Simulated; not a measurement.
`B[SiH](C)Cl` + NH₃ → `B[SiH](N)Cl` + CH₄ at 400 K and 1 bar (ligand exchange at the Si–C bond).

Program: an electronic-structure code. Geometries: PBE0-D4/def2-TZVP. ΔE: electronic, gas phase. CCSD(T)/CBS is the MP2 limit (def2-TZVPP, def2-QZVPP) plus CCSD(T) − MP2 in def2-TZVPP, frozen cores. This one scheme is used for every species. One conformer a species, not always the lowest. Close contacts that the SMILES don't draw, and that count in the energies: Cl···B 2.18 Å in `B[SiH](N)Cl`.

```
      species  CCSD(T)/CBS energy (Eh)  H − E (kJ/mol)  S (J/(mol·K))
`B[SiH](C)Cl`               -815.33808           209.0          376.1
          NH₃                -56.50880           104.2          203.1
`B[SiH](N)Cl`               -831.40661           182.8          357.8
          CH₄                -40.46206           131.3          197.2
```

H − E and S are ideal-gas, rigid-rotor, harmonic terms from PBE0-D4/def2-TZVP, for one conformer and one mirror image of each species. 1 Eh = 2625.50 kJ/mol, R = 8.31446 J/(mol·K).

Q: By hand: ΔE, ΔH, ΔS and ΔG.

A: ΔE = (-831.40661) + (-40.46206) − (-815.33808) − (-56.50880) = -0.02179 Eh = -57.2 kJ/mol. Δ(H − E) = 182.8 + 131.3 − 209.0 − 104.2 = 0.9, so ΔH = -56.3 kJ/mol. ΔS = 357.8 + 197.2 − 376.1 − 203.1 = -24.2 J/(mol·K). ΔG = -56.3 − 400 × (-24.2)/1000 = -46.6 kJ/mol.

Q: By hand: the equilibrium constant, and the temperature at which ΔG would vanish if ΔH and ΔS stayed fixed.

A: log₁₀ K = −ΔG/(RT ln 10) = 6.1. ΔG = 0 at ΔH/ΔS = 2326 K.

ΔH outweighs TΔS. A doubt of 5 kJ/mol in ΔE shifts log₁₀ K by 0.7 here. Other conformers and mirror images would add mixing entropy, several J/(mol·K) or more a flexible species. These are equilibria of isolated gas molecules and say nothing of rates. Largest T1 diagnostic: 0.012 (customary marks: 0.02 for closed shells, 0.045 for open ones).

Wall times of runs on species here (4 to 10 atoms): PBE0-D4/def2-TZVPP single point (4 runs), 0.25 to 4.1 s each; CCSD(T)/def2-QZVPP single point (2 runs), 4.8 to 10 s each; PBE0-D4/def2-TZVP relaxation (4 runs), 0.85 to 86 s each; MP2/def2-QZVPP single point (2 runs), 15 to 27 s each; CCSD(T)/def2-TZVPP single point (4 runs), 0.55 s to 1.8 min each; PBE0-D4/def2-TZVP vibrational analysis (4 runs), 1.7 s to 2.7 min each. They ran on 2 threads of various AMD EPYC and Arm Neoverse processors (where recorded). Some hosts were shared with other jobs. The program was a development build.
